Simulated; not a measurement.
Two structures of CH$_{6}$O$_{2}$Si, singlet, reached by relaxing down either side of one saddle point (PBE0-D4/def2-TZVP). Energies are electronic, without zero-point energy. Program: an electronic-structure code. Basis: def2-TZVPP and def2-QZVPP. Cores are frozen in the correlated methods. Extrapolation: Hartree–Fock as exp(−7.88 √X), correlation as X^−2.97. First:

Si1  (0.021, -0.483, 0.708)
H2  (-2.172, -0.035, -2.559)
C3  (0.890, 0.870, -0.187)
H4  (0.385, 1.079, -1.129)
O5  (0.823, -0.727, 2.099)
O6  (-1.211, -1.251, 0.270)
H7  (1.926, 0.584, -0.383)
H8  (0.910, 1.773, 0.427)
H9  (0.467, -1.417, 2.666)
H10  (-2.038, -0.392, -1.913)
(Å)

Second:

```xyz
10
angstrom
Si 0.2075 -0.2183 0.8240
H -1.3073 0.1754 -2.7266
C 1.0418 1.0764 0.1454
H -0.6248 0.2026 -2.4207
O 0.7449 -1.1436 2.0405
O -1.2567 -0.7955 0.4003
H 2.0313 1.3484 0.4871
H 0.5949 1.6949 -0.6214
H 0.2141 -1.9091 2.2698
H -1.6456 -0.4311 -0.3983
```

Question: Which bonds change from the first to the second?

Answer: CH₄O₂Si ([CH3][Si]([O])[OH]) + H₂ → CH₄O₂Si ([CH2][Si]([OH])[OH]) + H₂; bonds formed: H2–H4, O6–H10; bonds broken: H2–H10, C3–H4.

Question: Give the saddle point's structure and its height above each. (An estimate is asked for; the value comes from the calculation.)

Answer: Computed: 2.518 eV above the first and 1.565 eV above the second (CCSD(T) at an estimated basis limit (MP2 extrapolated from triple and quadruple zeta, plus CCSD(T) − MP2 in triple zeta)).
```xyz
10
angstrom
Si -0.0401 -0.1809 0.7892
H -0.9007 -0.0258 -1.8314
C 0.7508 0.9511 -0.2952
H -0.0296 0.3837 -1.3319
O 0.7257 -1.1713 1.8087
O -1.4802 -0.5734 0.2734
H 1.8348 1.0112 -0.3467
H 0.2738 1.9306 -0.3242
H 0.2647 -1.9699 2.0829
H -1.3993 -0.3554 -0.8249
```

The search had been set up for a 1,2-elimination (forming H2–H4, breaking Si1–H2, C3–H4); from that guess it ended on this step instead.

T1 diagnostic: at most 0.018.

Labels in which every atom is bracketed show which atoms are joined, not bond orders.

For scale, one of the runs: CCSD(T)/def2-TZVPP, 219 basis functions, launched by `dft run in.yaml --threads 4 --pin off --events-out ev --progress --plain --max-ram 9574MiB`. The run took 48 s on 4 CPU threads of an Arm Neoverse V2 (shared host), with 3.4 GiB of host memory at its peak.
